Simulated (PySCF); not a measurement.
F$_{5}$Sb (SMILES [F][Sb]([F])([F])([F])[F]), singlet, geometry from GFN2-xTB; M06L/3-21G (PySCF; all electrons, no relativity).

This input is right and runs as meant.

Here is a job for PySCF.
```python
from pyscf import gto, scf, dft

mol = gto.M(
    atom='''
Sb   -0.005381   -0.018048   -0.002321
F     1.271081   -0.772450    1.175560
F    -1.287670    0.729487   -1.178180
F     0.235345    1.681917    0.820823
F     1.083193   -0.495262   -1.490231
F    -1.322503   -1.226300    0.658629
''',
    basis='3-21g',
    charge=0,
    spin=0,
    verbose=4,
)

mf = dft.RKS(mol)
mf.xc = 'm06l'
mf.kernel()
mf.analyze()
```

It converges to -6784.63551 Eh.

Edit:
```diff
     charge=0,
-    spin=0,
+    spin=2,
 )
-mf = dft.RKS(mol)
+mf = dft.UKS(mol)
 mf.xc = 'm06l'
```

Question: What happens when this is run?

Answer: The spin was typed as 2, another state of the same parity. The run doesn't converge: `SCF not converged.`.

Edit:
```diff
     basis='3-21g',
-    charge=0,
+    charge=1,
     spin=0,
```

Question: What happens when this is run?

Answer: The charge was typed as 1. The program stops before any SCF cycle: `RuntimeError: Electron number 95 and spin 0 are not consistent`.

Edit:
```diff
     spin=0,
+    unit='Bohr',
 )
```

Question: Predict the outcome of the edited job.

Answer: unit='Bohr' was typed over coordinates in ångström. The run ends without an error, but with the wrong result: -6767.09917 Eh against -6784.63551 Eh for the correct input (17.54 Eh). Signs: nuclear repulsion 1483.73 Eh in place of 785.16 Eh.
